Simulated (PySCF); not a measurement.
## Md⁶⁴⁺: fine-structure interval

Md⁶⁴⁺ [Kr] 4d1 [4d3/2^1, M_J = 3/2] → Md⁶⁴⁺ [Kr] 4d1 [4d5/2^1, M_J = 5/2], as a difference of total energies. Calculation: PySCF 2.14, in an uncontracted even-tempered set (15 s from 12 bohr⁻², ratio 2.8; 14 p from 16 bohr⁻², ratio 2.8; 9 d from 16 bohr⁻², ratio 2.8; 3 f from 56 bohr⁻², ratio 3); the two-component X2C-1e Hamiltonian. Correlated levels: [Ar] 3d10 frozen; the 88 highest virtual spinors dropped. "Screened" scales the spin-orbit matrix elements by Boettger's factors to mimic the two-electron term; Breit and QED terms are absent.

```
                    method  fine-structure interval (cm⁻¹)
 GHF (screened spin-orbit)                          807200
GMP2 (screened spin-orbit)                          808980
     GHF (bare spin-orbit)                          897750
```
